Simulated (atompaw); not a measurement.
Co: PAW (atompaw) pseudisation with PBE, scalar-relativistic reference atom.

atompaw 4.2.0.5 was run on this input:

```
Co 27
GGA-PBE scalarrelativistic loggrid 1500 logderivrange -7 5 301
4 4 3 0 0 0
4 1 0
3 2 7
0 0 0
c
c
c
v
c
v
v
v
2
2.00 1.45 1.65 1.40
y
0.3
n
n
y
0.1
n
custom rrkj vanderbiltortho sinc
bessel
2.00
2.00
1.35
1.55
2.00
1.75
PWSCFOUT
UPFDX 0.0125d0 UPFXMIN -7.d0 UPFZMESH 27.d0
END
```

Command:

```bash
atompaw < Co.input > Co.log
```

The program printed (summary file):

```
Completed calculations for Co (AE)

 Exchange-correlation type: GGA, Perdew-Burke-Ernzerhof

 Radial integration grid is logarithmic
 r0 =   3.0804019E-04 h =   8.3170852E-03   n =      1500 rmax =   8.0000000E+01

 Scalar relativistic calculation

 AEatom converged in  44 iterations
   nz     =  27.00
   delta  =       6.537758095221E-17

 All Electron Orbital energies:
  n  l      occupancy      energy
  1  0      2.0000000E+00 -5.5808261E+02
  2  0      2.0000000E+00 -6.6075544E+01
  3  0      2.0000000E+00 -7.5266059E+00
  4  0      2.0000000E+00 -4.0204403E-01
  2  1      6.0000000E+00 -5.6589653E+01
  3  1      6.0000000E+00 -4.8242030E+00
  4  1      0.0000000E+00 -9.3825735E-02
  3  2      7.0000000E+00 -6.0299645E-01

 Total energy
   Total                    :    -2786.29196428566411

 ---
 Completed calculations for Co (SC)

 Exchange-correlation type: GGA, Perdew-Burke-Ernzerhof

 Radial integration grid is logarithmic
 r0 =   3.0804019E-04 h =   8.3170852E-03   n =      1500 rmax =   8.0000000E+01

 Scalar relativistic calculation

 SCatom converged in   1 iterations
   nz     =  27.00
   delta  =       3.247543649609E-17

 Valence Electron Orbital energies:
  n  l      occupancy      energy
   4  0      2.0000000E+00 -4.0204404E-01
   3  1      6.0000000E+00 -4.8242030E+00
   4  1      0.0000000E+00 -9.3825735E-02
   3  2      7.0000000E+00 -6.0299645E-01

 Total energy
   Total                    :    -2786.29196428585283
   Valence                  :     -304.23422812926424

 PAW parameters:
       lmax =            2
         rc =    2.0085405667622442
        irc =         1057
   rc_shape =    1.4520600666345942
    rc_vloc =    1.6587811399915384
    rc_core =    1.4045370778305550
   Vloc: truncated form - Vps(r)=A.sin(qr)/r for r<rc
   Projector type: RRKJ pseudization + Vanderbilt ortho.
   Sinc^2 compensation charge shape zeroed at   1.4521E+00

 Number of basis functions     6
 No.   n  nodes  l      Energy         Cp coeff         Occ
  1    4    3    0   -0.4020440E+00  0.7717402E+03  0.2000000E+01
  2  999    4    0    0.3000000E+00  0.1842961E+03  0.0000000E+00
  3    3    1    1   -0.4824203E+01 -0.4456707E+00  0.6000000E+01
  4    4    2    1   -0.9382573E-01 -0.1965950E+01  0.0000000E+00
  5    3    0    2   -0.6029964E+00 -0.3192673E+01  0.7000000E+01
  6  999    1    2    0.1000000E+00 -0.1983006E+00  0.0000000E+00

 Eigenvalues of overlap operator (in the basis of projectors):
    1        1.96550177E-01
    2        7.99495839E-01
    3        9.78564299E-01
    4        2.61576121E+01
    5        6.51238128E+01
    6        2.29106966E+03

 Orbital leakage outside PAW augmentation regions
   orb  is_core?  %out_of_sphere
   1 0    T           0.00
   2 0    T           0.00
   3 0    T           0.16
   4 0    F          77.70
   2 1    T           0.00
   3 1    F           0.51
   4 1    F          93.52
   3 2    F           8.27

 Summary of PAW energies
   Total valence energy     :   -304.23424134490091
   Smooth energy            :     68.28883362320032
   One center               :   -372.52307496810124
   Smooth kinetic           :     41.93998658199905
   Vloc energy              :     18.43203803991997
   Smooth exch-corr         :    -10.56767716939273
   One-center xc            :   -108.05477015500914
```

The run took about 7.1 s on one core of a shared server CPU.
